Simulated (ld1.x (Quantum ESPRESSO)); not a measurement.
# Building the PAW potential for N (PBE, non-relativistic).

| Quantity | Value |
| --- | --- |
| Element | N |
| Generator | ld1.x (Quantum ESPRESSO) 7.5 |
| Type | PAW |
| Functional | PBE |
| Relativity | non-relativistic |
| Frozen core | [He] |
| Valence charge | 5 |
| Reference configuration | 2s2 2p3 |
| Partial waves | 2s (bound): rcut 0.70, rcutus 0.95 bohr; 2s channel at -0.35 Ry: rcut 0.70, rcutus 0.95 bohr; 2p (bound): rcut 1.30, rcutus 1.85 bohr; 2p channel at 1.45 Ry: rcut 1.30, rcutus 1.85 bohr |
| Local potential | all-electron potential smoothed inside 1.65 bohr (lloc = -1) |
| Core correction | Bessel-smoothed model core inside 0.75 bohr |
| Augmentation charge | BESSEL, radius 0.60 bohr |

All-electron outer shells of the reference configuration (PBE, non-relativistic, ld1.x):

```
shell  level (eV)  outermost node (bohr)  outermost maximum (bohr)
   2s      -18.56                   0.32                      1.02
   2p       -7.10                      –                      0.98
```

Question: Does the generator finish with these settings?

Answer: Yes, a potential is produced and its reference levels are reproduced.

Question: Estimate the cutoffs (Ry, on a coarse ladder) from which the occupation-weighted sum of valence levels, in a spherical-Bessel basis at the reference potential, stays within 10 and 1 mRy of its value at 400 Ry.

Answer: 30 Ry and 45 Ry.

Question: What does a ghost test show?

Answer: No extra level below or beside the all-electron valence levels (s, p, d, f tested).

Question: Is the overlap operator S = 1 + Σ q|β⟩⟨β| positive definite (Bessel basis up to 400 Ry)?

Answer: Yes: its lowest eigenvalue is 0.41 (p channel).

Question: Which valence shell sets the plane-wave cutoff?

Answer: 2s: its level needs 40 Ry to come within 1 mRy, against 21 Ry for 2p.

Its largest configuration-test error is +3.3 meV (2s2 2p1). Test run stopped at test 3 of 7 (negative rho).

Timing: the calculation behind this took 0.79 s of wall time on one thread (processor not recorded).
